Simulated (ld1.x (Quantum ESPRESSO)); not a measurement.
Plane-wave convergence, ultrasoft potential for Zn (Z = 30)

| Property | Result |
| --- | --- |
| Element | Zn |
| Generator | ld1.x (Quantum ESPRESSO) 7.5 |
| Type | ultrasoft |
| Functional | PBEsol |
| Relativity | fully relativistic |
| Frozen core | [Ar] |
| Valence charge | 12 |
| Reference configuration | 3d10 4s1.75 4p0.25 |
| Partial waves | 4s (bound): rcut 1.35, rcutus 1.80 bohr; 4s channel at 1.15 Ry: rcut 1.35, rcutus 1.80 bohr; 4p (bound): rcut 1.85, rcutus 2.45 bohr; 4p channel at 0.9 Ry: rcut 1.85, rcutus 2.45 bohr; 3d (bound): rcut 0.65, rcutus 0.75 bohr; 3d channel at 0.05 Ry: rcut 0.65, rcutus 0.75 bohr |
| Local potential | all-electron potential smoothed inside 1.90 bohr (lloc = -1) |
| Core correction | a·sin(br)/r model core inside 0.35 bohr |
| Augmentation charge | built from norm-conserving waves at rcut, not smoothed further |

Open shells are filled in proportion to 2j + 1 (rel_dist='average').

The pseudo-atom Hamiltonian at the reference potential is diagonalised in spherical Bessel functions j_l(qr) that vanish at 20 bohr, with q² up to the cutoff. All-electron valence levels (Ry): 4s -0.4703, 4p1/2 -0.1042, 4p3/2 -0.0994, 3d3/2 -0.8074, 3d5/2 -0.7811.

**Question.** How do the lowest levels (Ry) of each channel move with the cutoff, and are there ghosts?

**Answer.**

```tsv
cutoff (Ry)	s #1	p1/2 #1	p1/2 #2	p3/2 #1	p3/2 #2	d3/2 #1	d3/2 #2	d5/2 #1	d5/2 #2	f #1	Σ f·Δε (mRy)
8	-0.4666	-0.1040	0.0328	-0.0992	0.0336	0.0498	0.1406	0.0498	0.1406	0.0996	8420.8
18	-0.4702	-0.1042	0.0328	-0.0994	0.0336	0.0496	0.1391	0.0496	0.1391	0.0996	8412.4
35	-0.4703	-0.1042	0.0328	-0.0994	0.0336	0.0493	0.1368	0.0493	0.1368	0.0996	8409.2
55	-0.4703	-0.1042	0.0328	-0.0994	0.0336	0.0481	0.1264	0.0481	0.1268	0.0996	8397.5
90	-0.4703	-0.1042	0.0328	-0.0994	0.0336	-0.3437	0.0514	-0.3261	0.0514	0.0996	4584.8
140	-0.4703	-0.1042	0.0328	-0.0994	0.0336	-0.7718	0.0507	-0.7461	0.0507	0.0996	352.5
230	-0.4703	-0.1042	0.0328	-0.0994	0.0336	-0.8059	0.0507	-0.7797	0.0507	0.0996	14.6
400	-0.4703	-0.1042	0.0328	-0.0994	0.0336	-0.8074	0.0507	-0.7811	0.0507	0.0996	0.0
```

Result: no extra level below or beside the all-electron valence levels (s, p1/2, p3/2, d3/2, d5/2, f tested); 10 mRy is reached at 260 Ry and 1 mRy at over 300 Ry.

Timing: the calculation behind this needed 2.2 s (wall time) on one thread (processor not recorded).
